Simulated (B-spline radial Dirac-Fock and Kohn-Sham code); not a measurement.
X-ray scattering factor of Fm²⁶⁺

System: fermium as Fm²⁶⁺, [Xe] 4f14 5d6.

Calculated with a B-spline atomic structure program, using configuration-average Dirac-Fock orbitals. f₀ is the Fourier transform of the spherical electron density, S the Waller-Hartree incoherent function, and s = sin θ/λ. The electron scattering factor follows from the Mott-Bethe formula f_e = 0.023934 Å⁻¹·(Z − f₀)/s².

```
s (Å⁻¹)      f₀       S  f_e (Å)
      0  74.000   0.000        –
   0.06  73.741   0.213  174.581
   0.07  73.647   0.290  128.719
   0.09  73.419   0.476   78.542
   0.11  73.135   0.706   53.139
   0.14  72.609   1.127   33.447
   0.17  71.968   1.634   23.215
   0.21  70.943   2.428   15.770
   0.27  69.081   3.823   10.151
   0.33  66.891   5.391    7.277
    0.4  64.023   7.344    5.382
    0.5  59.575  10.201    3.870
   0.62  54.107  13.562    2.857
   0.76  48.082  17.304    2.151
   0.94  41.421  21.810    1.587
   1.16  35.016  26.710    1.156
   1.43  29.037  31.650    0.831
   1.77  23.291  36.652    0.586
   2.18  18.385  41.785    0.411
   2.69  14.820  47.303    0.282
   3.32  12.371  52.778    0.190
    4.1   9.952  57.495    0.128
   5.06   7.437  61.297    0.087
```

f₀ starts at the number of electrons, 74, and has fallen to half at s ≈ 1.09 Å⁻¹. The sum of ⟨r²⟩ over the electrons is 9.810 bohr². For an ion f_e diverges as s goes to zero, because of the net charge.
